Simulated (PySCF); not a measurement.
# Polarisability and C₆ of Po (polonium, neutral)

[Xe] 4f14 5d10 6s2 6p4, high-spin 3P determinant. Computed with PySCF 2.14 in def2-QZVPPD with the def2 core potential (60 electrons) (8s7p5d4f1g, 91 functions), with scalar relativity through the core potential. Coupled (time-dependent) response in atomic units; α is the mean over directions.

```
method  mean α (bohr³)         α xx, yy, zz  C₆ (like pair)  S(−4)
PBEsol           48.67  44.66, 56.68, 44.66           602.0  620.0
M06-2X           43.79  40.14, 51.09, 40.14           521.7  493.0
```

S(−4) is the Cauchy moment in α(ω) = α(0) + S(−4) ω² + …

Reference α: 44 ± 4 bohr³ (recommended; Schwerdtfeger and Nagle, table of static dipole polarizabilities (2023 update)). Published C₆: 424.0 (Gould and Bucko (2016)).

Spin-orbit coupling is absent.

α(iu) at M06-2X:

| u (hartree) | α(iu) (bohr³) |
| --- | --- |
| 0 | 43.79 |
| 0.0500 | 42.61 |
| 0.100 | 39.58 |
| 0.200 | 31.66 |
| 0.300 | 24.61 |
| 0.500 | 15.46 |
| 0.750 | 9.741 |
| 1.00 | 6.832 |
| 1.50 | 4.084 |
| 2.00 | 2.808 |
| 3.00 | 1.604 |
| 5.00 | 0.7293 |

A single London oscillator, α(iu) = α/(1 + u²/ω²), gives C₆ = (3/4) ω α². Matching the computed C₆ needs ω = 4 × 521.7 / (3 × 43.79²) = 0.363 hartree.

The components differ because the open shell of this determinant is not spherical; for a pure term their mean is the scalar polarisability.

Energies and moments cover only the electrons outside the core potential. Spin-orbit coupling is strong in this species (close to jj coupling), so the high-spin LS determinant is a model state, not a physical level.
